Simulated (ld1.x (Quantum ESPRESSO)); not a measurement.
Pseudopotential generation for aluminium: ultrasoft, LDA (PZ), scalar-relativistic.

ld1.x (Quantum ESPRESSO) 7.5 input, shortened:

```
&input
   title='Al', zed=13., rel=1, dft='PZ', iswitch=3,
   config='[Ne] 3s1 3p0'
 /
 &inputp
   pseudotype=3, tm=.true., lloc=-1, rcloc=0.40,
   nlcc=.true., new_core_ps=.true., rcore=0.20,
   which_augfun='PSQ', rmatch_augfun=0.30
 /
4
2S  1  0   2.00   0.00  0.30  0.35  0.0
3S  2  0   1.00   0.00  0.30  0.35  0.0
2P  2  1   6.00   0.00  0.85  1.00  0.0
3P  3  1   0.00   0.00  0.85  1.00  0.0
 &test
   configts(1)='2s2 2p6 3s1 3p0'
 /
```

All-electron outer shells of the reference configuration (LDA (PZ), scalar-relativistic, ld1.x):

```json
{"shell": "2s", "level (eV)": "-128.15", "outermost node (bohr)": "0.17", "outermost maximum (bohr)": "0.50"}
{"shell": "2p", "level (eV)": "-90.37", "outermost node (bohr)": "–", "outermost maximum (bohr)": "0.43"}
{"shell": "3s", "level (eV)": "-23.94", "outermost node (bohr)": "0.79", "outermost maximum (bohr)": "1.91"}
{"shell": "3p", "level (eV)": "-17.39", "outermost node (bohr)": "0.80", "outermost maximum (bohr)": "2.19"}
```

Does the potential have ghost states?

Ghost state, extra bound levels that the all-electron valence spectrum of the same l lacks: s at -554.1 eV (p not tested). A true bound ghost makes a file unfit for plane-wave use. The logarithmic derivative shows an extra or strongly shifted pseudo pole above the reference energy (p near -0.11 Ry).

Is the overlap operator S = 1 + Σ q|β⟩⟨β| positive definite (Bessel basis up to 400 Ry)?

No: its lowest eigenvalue is -1.576, in the p channel, so the generalised eigenproblem breaks down once the basis is large enough.

Tests: 2s2 2p6 3s2 3p1; 2s2 2p6 3s2 3p0; 2s2 2p6 3s0 3p0; 2s2 2p6 3s1 3p1; 2s2 2p6 3s1 3p2; 2s1 2p6 3s2 3p1; 2s2 2p6 3s2 3p1.3. Which has the largest error in its energy relative to the reference configuration, and how large is it?

2s1 2p6 3s2 3p1, with +755 meV (all-electron minus pseudo) on +94.82 eV.

Its overlap operator is not positive definite in a basis up to 400 Ry (lowest eigenvalue p -1.58), so the file is unfit for use: the generalised eigenproblem breaks down once the basis is large enough, and its test numbers describe a broken file.

The run behind this took 2.4 s on one thread (processor not recorded).
